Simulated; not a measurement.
The niobium ion Nb+, 40 electrons, occupied as [Kr] 4d1 5s1 5p2 (not the ground configuration).

Method: Dirac Kohn-Sham, LDA (Slater exchange, Perdew-Wang correlation), spin-unpolarised, spherical densities, finite nucleus; open shells are shared between the two j in proportion to 2j + 1; Fermi nuclear charge, rms radius 4.324 fm; computed with a radial shooting solver on a logarithmic mesh with Libxc functionals.

Energy parts (eV):
total: -103817.376
kinetic: 107435.136
electron-nucleus: -250094.345
Hartree: 41944.806
exchange-correlation: -3102.974

Orbitals (lengths in bohr, moments of r in powers of bohr):
| orbital | occ. | eigenvalue (eV) | <r> | <r^2> | small-component weight |
|---|---|---|---|---|---|
| 1s1/2 | 2 | -18792.03 | 0.03613 | 0.001761 | 2.23e-02 |
| 2s1/2 | 2 | -2646.138 | 0.1579 | 0.02945 | 4.54e-03 |
| 2p1/2 | 2 | -2431.801 | 0.1347 | 0.02227 | 4.55e-03 |
| 2p3/2 | 4 | -2336.202 | 0.1392 | 0.02364 | 4.41e-03 |
| 3s1/2 | 2 | -457.4306 | 0.4438 | 0.2260 | 1.20e-03 |
| 3p1/2 | 2 | -376.7027 | 0.4391 | 0.2248 | 1.15e-03 |
| 3p3/2 | 4 | -361.1874 | 0.4497 | 0.2356 | 1.11e-03 |
| 3d3/2 | 4 | -218.1005 | 0.4310 | 0.2242 | 9.94e-04 |
| 3d5/2 | 6 | -215.2073 | 0.4345 | 0.2277 | 9.82e-04 |
| 4s1/2 | 2 | -77.0809 | 1.141 | 1.473 | 2.73e-04 |
| 4p1/2 | 2 | -54.2065 | 1.245 | 1.773 | 2.30e-04 |
| 4p3/2 | 4 | -51.9395 | 1.274 | 1.854 | 2.22e-04 |
| 4d3/2 | 0.4 | -18.6016 | 1.719 | 3.498 | 1.27e-04 |
| 4d5/2 | 0.6 | -18.3625 | 1.733 | 3.553 | 1.25e-04 |
| 5s1/2 | 1 | -14.2063 | 2.957 | 9.835 | 5.05e-05 |
| 5p1/2 | 0.666667 | -9.4140 | 3.519 | 13.98 | 3.64e-05 |
| 5p3/2 | 1.33333 | -9.1363 | 3.590 | 14.54 | 3.52e-05 |

The highest occupied level is 5p3/2 at -9.136 eV. The density falls to 0.001 e/bohr^3 at r = 5.01 bohr. Summed over all electrons, <r^2> = 60.29 bohr^2, which gives a Langevin (diamagnetic) susceptibility term of -47.7 x 10^-6 cm^3/mol. The electron density at the nucleus is 8.214e+04 e/bohr^3.

The run behind this took 0.17 s on one thread of Arm Neoverse N1. The host was shared with other jobs.
